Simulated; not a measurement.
`N[SiH2][SiH](F)[SiH3]` + CH₄ → `C[SiH2][SiH](F)[SiH3]` + NH₃  (formal exchange of groups at the Si–N bond)

Program: an electronic-structure code. Geometries: PBE0-D4/def2-TZVP. ΔE: electronic, gas phase. CBS: MP2 limit from def2 TZ/QZ plus the TZ coupled-cluster correction, frozen cores. This one scheme is used for every species. DFT in def2-TZVPP. One conformer a species, not always the lowest.

`N[SiH2][SiH](F)[SiH3]`:

```xyz
13

N     1.059   -1.000   -2.500
Si    0.862   -0.907   -0.788
Si   -0.670    0.701    0.001
F    -0.235    2.162   -0.542
Si   -0.825    0.763    2.342
H     1.558   -0.259   -2.967
H     0.284   -1.310   -3.065
H     2.196   -0.613   -0.197
H     0.378   -2.226   -0.294
H    -2.029    0.427   -0.555
H    -1.792    1.795    2.805
H     0.503    1.041    2.951
H    -1.290   -0.573    2.809
```

CH₄:

Z-matrix (Å, degrees):
```
C
H 1 1.090
H 1 1.090 2 109.5
H 1 1.090 2 109.5 3 -120.0
H 1 1.090 2 109.5 3 120.0
```

`C[SiH2][SiH](F)[SiH3]`:

Z-matrix (Å, degrees):
```
C
Si 1 1.875
H 1 1.092 2 110.8
H 1 1.092 2 110.5 3 -119.8
H 1 1.092 2 110.7 3 120.2
Si 2 2.346 1 112.2 3 60.2
H 2 1.492 1 110.9 3 -58.7
H 2 1.490 1 110.6 3 -178.0
Si 6 2.345 2 112.6 1 175.9
F 6 1.617 2 109.3 1 54.3
H 6 1.492 2 109.8 1 -62.5
H 9 1.487 6 110.6 2 -58.5
H 9 1.488 6 111.6 2 180.0
H 9 1.489 6 108.0 2 60.3
```

NH₃:

Z-matrix (Å, degrees):
```
N
H 1 1.013
H 1 1.013 2 107.1
H 1 1.013 2 107.1 3 -114.5
```

Task: Is it downhill or uphill in electronic energy at CCSD(T)/CBS, and by how much? (Best estimate.)

Result: the program gave: Uphill: ΔE = +0.45 eV.

Task: What do these levels give: ωB97M-V, SCS-MP2/def2-TZVPP, HF/def2-QZVPP, MP2/def2-QZVPP, SCS-MP2/def2-QZVPP, HF/CBS(def2)? (An estimate is asked.)

Result: The calculation gave: ωB97M-V 0.46, SCS-MP2/def2-TZVPP 0.49, HF/def2-QZVPP 0.57, MP2/def2-QZVPP 0.47, SCS-MP2/def2-QZVPP 0.49, HF/CBS(def2) 0.57 eV.

Largest T1 diagnostic among the species: 0.013.

In def2-TZVPP, CCSD(T) changes the Hartree–Fock value by −0.11 eV (the triples alone add −0.01 eV) and MP2 changes it by −0.10 eV.

Wall times of runs on species here (4 to 14 atoms): PBE0-D4/def2-TZVPP single point (4 runs), 0.25 to 5.5 s each on 2 to 4 threads, plus one NVIDIA H100 GPU for one of the runs; MP2/def2-QZVPP single point (2 runs), 3.6 to 33 s each on 2 to 4 threads, plus one NVIDIA H100 GPU for one of the runs. They ran on AMD EPYC 7R13 or Arm Neoverse V1 (where recorded). Some hosts and some GPUs were shared, so the times are rough. The program was a development build.
